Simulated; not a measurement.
Computed with an electronic-structure code on PBE0-D4/def2-TZVP structures; ΔE is electronic, products minus reactants. CCSD(T)/CBS adds triple-zeta CCSD(T) − MP2 to the extrapolated MP2 energy (def2 sets, frozen cores). DFT in def2-TZVPP. For Ge outer-core shells are correlated without core-valence functions, which leaves a few kJ/mol of doubt a bond. Scalar relativity is left out up to krypton. One conformer a species, not always the lowest.

Reaction (redistribution): `C[SiH2]SCF` + `[GeH3][SiH]1BO1` → `FCS[SiH3]` + `CB1O[SiH]1[GeH3]`

`C[SiH2]SCF`:

Z-matrix (Å, degrees):
```
C
Si 1 1.862
H 1 1.092 2 110.5
H 1 1.093 2 110.5 3 -120.2
H 1 1.092 2 110.3 3 119.6
S 2 2.147 1 113.0 3 -59.5
H 2 1.485 1 111.5 3 57.7
H 2 1.490 1 110.5 3 -179.8
C 6 1.799 2 99.4 1 -73.5
F 9 1.378 6 112.8 2 73.1
H 9 1.091 6 106.8 2 -168.0
H 9 1.092 6 110.6 2 -47.8
```

`[GeH3][SiH]1BO1`:

```xyz
9

Ge   -0.423   -1.530    0.491
Si    0.761    0.407   -0.201
B    -0.018    1.951   -1.003
O    -0.030    1.894    0.332
H    -0.328   -1.730    2.013
H    -1.899   -1.401    0.089
H     0.177   -2.766   -0.201
H     2.178    0.404    0.249
H    -0.418    2.771   -1.766
```

`FCS[SiH3]`:

Cartesian coordinates in Å:
```
F -1.040 -1.822 -0.008
C -0.385 -1.103 -0.978
S -0.735 0.662 -0.887
Si 0.360 1.149 0.885
H 0.686 -1.287 -0.873
H -0.735 -1.438 -1.956
H 0.442 2.630 0.909
H -0.308 0.664 2.117
H 1.715 0.545 0.792
```

`CB1O[SiH]1[GeH3]`:

```xyz
12

C     2.436   -0.702   -0.697
B     0.905   -0.639   -0.496
O     0.017   -1.403    0.158
Si   -0.934   -0.106   -0.562
Ge   -2.063    1.178    1.085
H     2.903    0.210   -0.315
H     2.676   -0.744   -1.763
H     2.882   -1.566   -0.198
H    -1.881   -0.670   -1.562
H    -3.177    0.371    1.774
H    -1.063    1.656    2.151
H    -2.701    2.413    0.424
```

```csv
level,ΔE (kJ/mol),difference from CCSD(T)/CBS
r2SCAN-D4,-11.3,-3.0
PBE,-13.7,-5.4
r2SCAN,-11.8,-3.5
PBE0,-13.2,-4.9
MP2/def2-TZVPP,-8.9,-0.6
SCS-MP2/def2-TZVPP,-9.5,-1.2
CCSD(T)/def2-TZVPP,-10.2,-1.9
HF/def2-QZVPP,-13.6,-5.3
HF/CBS(def2),-13.6,-5.3
MP2/CBS(def2),-7.0,1.3
CCSD(T)/CBS,-8.3,0
```

Largest T1 diagnostic among the species: 0.015.

In def2-TZVPP, CCSD(T) changes the Hartree–Fock value by +3.6 kJ/mol (the triples alone add +0.5 kJ/mol) and MP2 changes it by +4.9 kJ/mol.

CCSD(T)/CBS has its own doubt, a few kJ/mol and more with outer-core shells, so smaller differences from it don't rank the levels.

Wall-clock times of runs on species here (9 to 12 atoms): PBE0-D4/def2-TZVPP single point (4 runs), 0.95 to 4 s each; r2SCAN-D4/def2-TZVPP single point (4 runs), 1.4 to 6.5 s each; MP2/def2-QZVPP single point (4 runs), 6 to 28 s each; PBE0-D4/def2-TZVP relaxation (4 runs), 17 to 69 s each; PBE0-D4/def2-TZVP vibrational analysis (2 runs), 37 s to 2.3 min each; CCSD(T)/def2-TZVPP single point (4 runs), 24 s to 5.1 min each. They ran on 2 to 4 threads of various AMD EPYC and Arm Neoverse processors. The hosts were shared, and the program was a development build.
